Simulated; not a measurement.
The numbers below are computed, except where a source is named.
All-electron atom: W III in [Kr] 4d10 4f14 5s1 5p6 5d4 5f1 (not the ground configuration). Level of theory: scalar-relativistic Kohn-Sham, SOGGA, spin-polarised, spherical densities, point nucleus; open shells are filled with parallel spins first (spin-orbit coupling, left out, can overturn this in heavy ions) (a radial shooting solver on a logarithmic mesh with Libxc functionals).

Normalised radial functions P(r) = r R(r), r in bohr:

```
   r/bohr * 5s up, o 5p up, + 5f up (the largest magnitude, 1.16, reaches the edge; | marks zero, & curves that meet)
 0.002889                             &  *
 0.004669                             +o  *
 0.007546                             +o  *
  0.01229                             + o *
  0.01987                             +*  o
  0.03211                         *   +     o
   0.0523                      *      +    o
  0.08452                            &+
   0.1366                     o       |+        *
   0.2208                            o|&
   0.3596              *              | +          o
   0.5812                            o|+    *
   0.9392      o                      +                          *
     1.53           o              +  |             *
    2.473                      +  o   | *
    3.996                   +         &
    6.458                    +        &
    10.52                           + &
       17                             &
```

5s up: eigenvalue -106.31 eV, 4 radial nodes at r = 0.0218, 0.0872, 0.226, 0.531 bohr, <r> = 1.06 bohr, 90 % of the charge inside 1.52 bohr. 5p up: eigenvalue -69.865 eV, 3 radial nodes at r = 0.0790, 0.230, 0.571 bohr, <r> = 1.23 bohr, 90 % of the charge inside 1.78 bohr. 5f up: eigenvalue -6.540 eV, 1 radial node at r = 0.865 bohr, <r> = 5.13 bohr, 90 % of the charge inside 7.68 bohr.

Run time: the run behind this took 0.43 s of wall time on one thread of Arm Neoverse N1. The host was shared with other jobs, which can slow a run.
